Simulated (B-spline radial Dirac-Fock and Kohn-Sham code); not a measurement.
The Be-like isoelectronic sequence (4 electrons), Z = 79 to 93

Calculated with a radial atomic solver, using Dirac-Fock ΔSCF + Breit + QED. Binding energies in eV, tabulated ground configurations ([He] 2s2 throughout). Electron correlation is not included.

```
  ion        1s  outermost level  NIST ionisation energy
Au⁷⁵⁺   90498.5     22498.3 (2s)             22500 ± 100
Hg⁷⁶⁺   93088.6     23167.8 (2s)             23170 ± 110
Tl⁷⁷⁺   95728.1     23851.2 (2s)             23850 ± 120
Pb⁷⁸⁺   98417.3     24548.6 (2s)             24550 ± 120
Bi⁷⁹⁺  101157.6     25260.5 (2s)             25260 ± 140
Po⁸⁰⁺         ?                ?                       ?
At⁸¹⁺  106795.4     26728.9 (2s)             26730 ± 160
Rn⁸²⁺  109691.0     27485.4 (2s)             27490 ± 170
Fr⁸³⁺  112645.5     28258.4 (2s)             28260 ± 190
Ra⁸⁴⁺  115655.6     29047.5 (2s)             29050 ± 200
Ac⁸⁵⁺  118726.0     29853.6 (2s)             29850 ± 220
Th⁸⁶⁺  121848.9     30675.7 (2s)             30680 ± 240
Pa⁸⁷⁺  125040.0     31516.7 (2s)             31520 ± 250
 U⁸⁸⁺  128281.7     32373.7 (2s)             32400 ± 300
Np⁸⁹⁺  131599.4     33251.5 (2s)             33300 ± 300
```

Problem. Fill in the row of Po⁸⁰⁺.

Solution. 1s 103949.2, outermost 25987.0 (2s), NIST 25990 ± 150 eV.

NIST's values are for the lowest levels; a dash marks a value that is missing or belongs to another shell. Their kind here: theoretical.
